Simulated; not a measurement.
**One molecule, several partners**

Cl⁻ beside different partners, each pair relaxed from a docking trial to one local arrangement, named by its closest contact against the van der Waals radii; a more strongly bound one may exist. Pairs that react, share a proton or have a doubtful reference are left out. Counterpoise interaction energies from the frozen fragments; negative means bound. Gas-phase electronic energies, without zero-point energy, by CCSD(T) at an estimated basis limit (MP2 extrapolated from triple and quadruple zeta, plus CCSD(T) − MP2 in triple zeta); the program, def2-TZVPPD and QZVPPD, frozen cores, on PBE0-D4/def2-TZVP (TZVPD for anions) structures. Extrapolation: Hartree–Fock as exp(−7.88 √X), correlation as X^−2.97.

```csv
partner,"closest contact, atom of Cl⁻ first (Å)",interaction energy (kJ/mol)
C₂H₄ (SMILES C=C),Cl···H 2.47,-21.9
C₅H₁₂ (SMILES CC(C)(C)C),Cl···H 2.75,-34.8
C₂H₆O (SMILES COC),Cl···H 2.66,-34.9
CH₄S (SMILES CS),Cl···H 2.05,?
SiH₄O (SMILES [SiH3]O),Cl···H 1.94,-102.1
CH₅N (SMILES CN),Cl···H 2.30,-42.8
```

What is the interaction energy with CH₄S (SMILES CS)? (An estimate is asked for; the value comes from the calculation.)

Computed: -63.3 kJ/mol. It counts from the two fragments frozen as in the pair.

Which of these pairs would not bind at these structures without electron correlation? (A judgement: the text doesn't fix the answer.)

By the calculation: None: Hartree–Fock already binds all of them.

No T1 diagnostic of these runs exceeds 0.012.

For scale, one of the runs: CCSD(T)/def2-TZVPPD, 440 basis functions, launched by `dft run in.yaml --threads 2 --pin off --events-out ev --progress --plain --max-ram 22528MiB --backend cuda --devices 0, --max-vram 18GiB`. The run took 21 s on 2 CPU threads of an AMD EPYC 7R13 and a share of one NVIDIA H100 (shared host), with 2.3 GiB of host memory at its peak.
